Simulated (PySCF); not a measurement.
Compound: C5H6F2O.
Structure used (PBE0-D3(BJ)/def2-SVP), in Å, numbered top down from 1:
```
atom  x, y, z in Å
F1     3.088    0.812    0.964
C2     1.802    0.804    0.543
F3     1.661    1.836   -0.337
C4     1.526   -0.491   -0.154
C5     0.330   -1.064   -0.324
C6    -0.990   -0.576    0.134
C7    -1.543    0.714   -0.319
O8    -1.056    0.543    0.991
H9     1.143    0.999    1.399
H10    2.413   -0.958   -0.593
H11    0.287   -2.002   -0.888
H12   -1.710   -1.370    0.376
H13   -0.928    1.347   -0.969
H14   -2.630    0.832   -0.411
```

Computed with TDDFT wB97X-D/def2-SVPD, vertical, gas phase, core orbitals frozen in the response (PySCF 2.14.0, density-fitted response routines).

Q: List the vertical singlet excitations with oscillator strengths and describe the spectrum.

A: 

| state | E (eV) | E (hartree) | f | main configurations (H = HOMO, L = LUMO) |
| --- | --- | --- | --- | --- |
| S1 | 6.56 | 0.2409 | 0.024 | H-1→L (88%) |
| S2 | 6.67 | 0.2451 | 0.315 | H→L (89%) |
| S3 | 7.63 | 0.2805 | 0.0083 | H-2→L (88%) |
| S4 | 7.76 | 0.2852 | 0.026 | H→L+1 (78%), H→L+2 (10%) |
| S5 | 8.41 | 0.3092 | 0.014 | H-1→L+1 (50%), H-1→L+4 (9%), H→L+4 (8%) |
| S6 | 8.57 | 0.3149 | 0.071 | H-3→L (50%), H-4→L (13%), H→L+3 (9%) |
| S7 | 8.60 | 0.3159 | 0.018 | H→L+3 (25%), H-3→L (22%), H-1→L+3 (14%) |
| S8 | 8.73 | 0.3208 | 0.0033 | H→L+2 (42%), H→L+4 (15%), H-1→L+1 (12%) |
| S9 | 8.78 | 0.3228 | 0.046 | H→L+3 (41%), H-1→L+3 (24%), H-1→L+5 (10%) |
| S10 | 8.91 | 0.3274 | 0.023 | H→L+4 (39%), H-4→L (27%), H→L+2 (12%) |

Triplets (Tamm–Dancoff): T1 4.15 eV, H→L (89%); T2 6.33 eV, H-1→L (90%); T3 7.26 eV, H-2→L (83%); T4 7.47 eV, H-3→L (69%).

The lowest singlet comes at 189 nm (633 kJ/mol) in the vacuum ultraviolet; it is weak; its leading configuration is HOMO-1→LUMO (88%). The most intense listed level is S2 at 6.67 eV (186 nm, f = 0.315), 0.11 eV above S1. Löwdin shares by element: HOMO carbon 67% or more, oxygen 9% (atoms not listed hold the other 24%); LUMO carbon 73% or more (atoms not listed hold the other 27%). The oscillator strengths of these states sum to 0.548; summed over the whole spectrum of an exact calculation they would give the number of electrons, 62 (Thomas–Reiche–Kuhn). Weighted by f, the mean energy of these states is 7.37 eV. Orbital energies (eV): HOMO-3 -12.10, HOMO-2 -11.67, HOMO-1 -10.40, HOMO -9.76, LUMO 0.93, LUMO+1 2.31, LUMO+2 2.82. All these states lie below the vertical ionisation energy of 10.02 eV (ΔSCF). The window holds the lowest 10 singlets.

One conformer stands for the species.

The TDDFT wB97X-D/def2-SVPD run behind this (14 atoms in its input) took 2 min of wall time on one thread (processor not recorded).
